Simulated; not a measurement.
Reactions of GeH$_{7}$NOSi, SMILES `N[SiH2][GeH2][OH]`.

Gas-phase electronic energies from the program, PBE0-D4/def2-TZVP geometries. CCSD(T)/CBS adds triple-zeta CCSD(T) − MP2 to the extrapolated MP2 energy (def2 sets, frozen cores). This one scheme is used for every species. For Ge outer-core shells are correlated without core-valence functions, which leaves a few kJ/mol of doubt a bond. Scalar relativity is left out up to krypton. Each species was taken in one conformer, which may not be the lowest.

(1) Order these by ΔE at CCSD(T)/CBS, lowest first. (An estimate is asked.)
A. `N[SiH2][GeH2][OH]` + `N[SiH2]N` → `N[SiH2]N[SiH2]N` + `[OH][GeH3]`
B. `N[SiH2][GeH2][OH]` + CH₃SH → `C[S][GeH2][OH]` + `N[SiH3]`
C. `N[SiH2][GeH2][OH]` → `N[SiH3]` + `[OH][GeH]`
D. `N[SiH2][GeH2][OH]` + CH₄ → `C[SiH2][GeH2][OH]` + NH₃
E. `N[SiH2][GeH2][OH]` + H₂S → `[OH][GeH2][SiH2]S` + NH₃

Largest T1 diagnostic: 0.016, for `[OH][GeH]`.

Answers

(1) A (-14.7 kcal/mol), B (-9.8 kcal/mol), E (-4.4 kcal/mol), D (+11.8 kcal/mol), C (+26.6 kcal/mol).

Wall times of runs on species here: PBE0-D4/def2-TZVP vibrational analysis (11 runs), 1.7 s to 5.6 min each. They ran on 2 to 4 threads of various AMD EPYC, Arm Neoverse and Intel Xeon processors (where recorded). Some shared hosts; development build.
